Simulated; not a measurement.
Species: the uranium ion U33+. Configuration: [Kr] 4d10 4f13. Method: scalar-relativistic Kohn-Sham, PBE, spin-unpolarised, spherical densities, point nucleus; computed with a radial shooting solver on a logarithmic mesh with Libxc functionals.

Normalised radial functions P(r) = r R(r), r in bohr:

| r | 3p | 4p | 4f |
|---|---|---|---|
| 0.000784 | 0.0142 | 0.0075 | 0.0000 |
| 0.000891 | 0.0174 | 0.0093 | 0.0000 |
| 0.001005 | 0.0211 | 0.0112 | 0.0000 |
| 0.001133 | 0.0256 | 0.0136 | 0.0000 |
| 0.001277 | 0.0310 | 0.0165 | 0.0000 |
| 0.00144 | 0.0375 | 0.0199 | 0.0000 |
| 0.001624 | 0.0454 | 0.0241 | 0.0000 |
| 0.001831 | 0.0549 | 0.0292 | 0.0000 |
| 0.002081 | 0.0672 | 0.0357 | 0.0000 |
| 0.002346 | 0.0813 | 0.0432 | 0.0000 |
| 0.002645 | 0.0981 | 0.0521 | 0.0000 |
| 0.002982 | 0.1184 | 0.0628 | 0.0000 |
| 0.003362 | 0.1426 | 0.0757 | 0.0000 |
| 0.003791 | 0.1715 | 0.0910 | 0.0000 |
| 0.004274 | 0.2060 | 0.1093 | 0.0000 |
| 0.004858 | 0.2498 | 0.1325 | 0.0000 |
| 0.005477 | 0.2985 | 0.1583 | 0.0000 |
| 0.006176 | 0.3556 | 0.1885 | 0.0001 |
| 0.006963 | 0.4221 | 0.2236 | 0.0001 |
| 0.007851 | 0.4989 | 0.2641 | 0.0002 |
| 0.008852 | 0.5868 | 0.3103 | 0.0003 |
| 0.009981 | 0.6861 | 0.3625 | 0.0004 |
| 0.01134 | 0.8047 | 0.4245 | 0.0006 |
| 0.01279 | 0.9268 | 0.4881 | 0.0010 |
| 0.01442 | 1.0574 | 0.5556 | 0.0015 |
| 0.01626 | 1.1933 | 0.6252 | 0.0023 |
| 0.01833 | 1.3294 | 0.6940 | 0.0035 |
| 0.02067 | 1.4585 | 0.7578 | 0.0053 |
| 0.0233 | 1.5713 | 0.8112 | 0.0079 |
| 0.02649 | 1.6601 | 0.8490 | 0.0122 |
| 0.02986 | 1.6987 | 0.8582 | 0.0182 |
| 0.03367 | 1.6780 | 0.8328 | 0.0269 |
| 0.03796 | 1.5819 | 0.7642 | 0.0394 |
| 0.0428 | 1.3959 | 0.6449 | 0.0572 |
| 0.04826 | 1.1094 | 0.4704 | 0.0821 |
| 0.05441 | 0.7193 | 0.2411 | 0.1164 |
| 0.06185 | 0.1972 | -0.0550 | 0.1665 |
| 0.06973 | -0.3700 | -0.3628 | 0.2295 |
| 0.07862 | -0.9771 | -0.6719 | 0.3113 |
| 0.08864 | -1.5762 | -0.9456 | 0.4148 |
| 0.09995 | -2.1116 | -1.1410 | 0.5422 |
| 0.1127 | -2.5267 | -1.2150 | 0.6938 |
| 0.1271 | -2.7744 | -1.1328 | 0.8677 |
| 0.1444 | -2.8237 | -0.8543 | 1.0713 |
| 0.1628 | -2.6695 | -0.4254 | 1.2691 |
| 0.1836 | -2.3531 | 0.1232 | 1.4597 |
| 0.207 | -1.9300 | 0.7217 | 1.6264 |
| 0.2334 | -1.4676 | 1.2835 | 1.7514 |
| 0.2631 | -1.0292 | 1.7234 | 1.8177 |
| 0.2967 | -0.6613 | 1.9770 | 1.8131 |
| 0.3372 | -0.3714 | 2.0129 | 1.7249 |
| 0.3802 | -0.1942 | 1.8455 | 1.5692 |
| 0.4286 | -0.0905 | 1.5393 | 1.3570 |
| 0.4833 | -0.0371 | 1.1678 | 1.1093 |
| 0.5449 | -0.0132 | 0.8025 | 0.8513 |
| 0.6144 | -0.0040 | 0.4963 | 0.6083 |
| 0.6927 | -0.0010 | 0.2737 | 0.4008 |
| 0.7873 | -0.0002 | 0.1261 | 0.2319 |
| 0.8877 | 0.0000 | 0.0526 | 0.1242 |
| 1.001 | 0.0000 | 0.0187 | 0.0588 |
| 1.128 | 0.0000 | 0.0056 | 0.0242 |

3p: eigenvalue -5463.1 eV, 1 radial node at r = 0.0646 bohr, <r> = 0.152 bohr, 90 % of the charge inside 0.227 bohr. 4p: eigenvalue -2021.0 eV, 2 radial nodes at r = 0.0605, 0.179 bohr, <r> = 0.338 bohr, 90 % of the charge inside 0.487 bohr. 4f: eigenvalue -1328.4 eV, 0 radial nodes, <r> = 0.335 bohr, 90 % of the charge inside 0.510 bohr.

The run behind this took 0.13 s (wall time) on one thread (processor not recorded).
